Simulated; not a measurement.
Ge3C4. Total charge 0; singlet. Geometry PBE0-D4/def2-SVP.

```xyz
7

Ge    0.9800   -2.2267    1.8516
Ge    0.4955    0.8675   -2.1145
Ge    1.1879   -1.0516   -0.2738
C    -0.6501    0.2116    0.7089
C    -0.9013    1.1000   -0.2533
C    -0.9662    1.8497   -1.2991
C    -0.1457   -0.7505    1.3802
```

The restricted singlet is unstable towards broken spin symmetry in Hartree–Fock (as tested in another run); at LDA (SPW92)/def2-TZVP, PBE-D4/def2-TZVP, r2SCAN-D4/def2-TZVP, PBE0-D4/def2-TZVP this wasn't settled. Another isomer (singlet) lies 0.35 eV lower at PBE0-D4/def2-TZVP; other spin states weren't run for this one.

(1) Estimate the orbital energies around the gap (eV) with LDA (SPW92)/def2-TZVP, PBE-D4/def2-TZVP, r2SCAN-D4/def2-TZVP, PBE0-D4/def2-TZVP.

## Answers

(1) 
| orbital | LDA (SPW92)/def2-TZVP | PBE-D4/def2-TZVP | r2SCAN-D4/def2-TZVP | PBE0-D4/def2-TZVP |
| --- | --- | --- | --- | --- |
| HOMO−5 | -8.36 | -8.21 | -8.64 | -9.57 |
| HOMO−4 | -8.13 | -7.94 | -8.32 | -9.20 |
| HOMO−3 | -7.59 | -7.37 | -7.66 | -8.41 |
| HOMO−2 | -7.05 | -6.83 | -7.07 | -7.76 |
| HOMO−1 | -6.01 | -5.82 | -6.08 | -6.66 |
| HOMO | -5.31 | -5.10 | -5.29 | -5.73 |
| LUMO | -3.80 | -3.57 | -3.62 | -3.01 |
| LUMO+1 | -3.59 | -3.35 | -3.32 | -2.65 |
| LUMO+2 | -3.14 | -2.91 | -2.92 | -2.23 |
| LUMO+3 | -2.92 | -2.69 | -2.64 | -2.06 |
| LUMO+4 | -1.74 | -1.51 | -1.39 | -0.64 |
| LUMO+5 | -1.30 | -1.03 | -0.77 | -0.20 |

Timing: 4 timed runs behind this (inputs of 7 atoms) took 2.4 to 12 s of wall time each, on 4 threads of Arm Neoverse V2. For example: PBE-D4/def2-TZVP single point, 5.5 s; r2SCAN-D4/def2-TZVP single point, 9.5 s; PBE0-D4/def2-TZVP single point, 12 s. This isn't a like-for-like benchmark. The hosts were shared, so the times are rough. The program was a development build.
